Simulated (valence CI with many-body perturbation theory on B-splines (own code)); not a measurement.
## No XCVI in brief

Method: valence CI with perturbative core correlation (CI+MBPT): five valence electrons over a frozen Dirac-Fock core [He], radial functions for each j: 9 s, 9 p, 8 d, 6 f, 3 g, 1 h, with the one-electron correlation potential Σ1 (screened to all orders), the two-electron term Σ2, the three-electron term Σ3, Breit, model QED; selected single and double excitations, second order for the rest (own B-spline code, finite nucleus).

No measured spectrum was set against this ion. As an estimate, large intervals hold to a few tenths of a per cent, small ones and those within an open d or f shell to about a per cent. Among the levels kept, up to 1500 cm⁻¹ of a level comes from second order outside the variational space, and about a tenth of that is noise between levels of different J, which matters for small intervals.

Levels are named by their leading jj configuration (3d3/2^4 stands for four electrons in 3d with j = 3/2), which in mixed levels can hold well under half, so a name can repeat and another be missing.

Rates and lifetimes use the calculated energies. Strong lines usually hold to 10 to 20 %, long lifetimes can be off by a factor of two.

Problem. What is the ground level?

Solution. (2s^2 2p1/2^2 2p3/2) J=3/2, composition 50 % 2s²2p³ ²P° + 28 % 2s²2p³ ²D° + 23 % 2s²2p³ ⁴S°, g = 1.267.

Problem. What are the static dipole polarisabilities of the lowest levels?

Solution. (2s^2 2p1/2^2 2p3/2) J=3/2 9.23e-06 (tensor 1.3e-06) bohr³, of which the core gives 4.04e-08.

Problem. Where does the other parity begin?

Solution. At (2s 2p1/2^2 2p3/2^2) J=5/2, 7265 eV.

Problem. Among levels below 26206 eV, which E1 lines absorb most strongly from the ground level?

Solution. to (2s^2 2p1/2^2 3d5/2) J=5/2 at 0.06520 nm, f = 0.535; to (2s^2 2p1/2 2p3/2 3d3/2) J=5/2 at 0.04894 nm, f = 0.463; to (2s 2p1/2^2 2p3/2^2) J=3/2 at 0.1666 nm, f = 0.251.

Problem. What is the ionisation energy?

Solution. 33196 eV; NIST lists 33200 ± 400 eV (theoretical).

Problem. Name the longest-lived excited levels whose lifetime is computed, and their main decay.

Solution. (2s^2 2p1/2 2p3/2^2) J=5/2 at 6693 eV lives 2.14 ps, mostly by M1 to (2s^2 2p1/2^2 2p3/2) J=3/2.

Problem. How well does LS coupling describe the low levels?

Solution. Among the lowest 20 levels the leading LS term, summed over configurations, holds 64 % on average. For single configurations the figures are 64 % in LS and 100 % in jj coupling. Terms mix most in the J = 3/2 level at 18445 eV, where the leading one holds 36 %.

Time and hardware: the run behind this needed 2.4 min (wall time) on one thread of Arm Neoverse V2. The host was shared, so the time is rough.
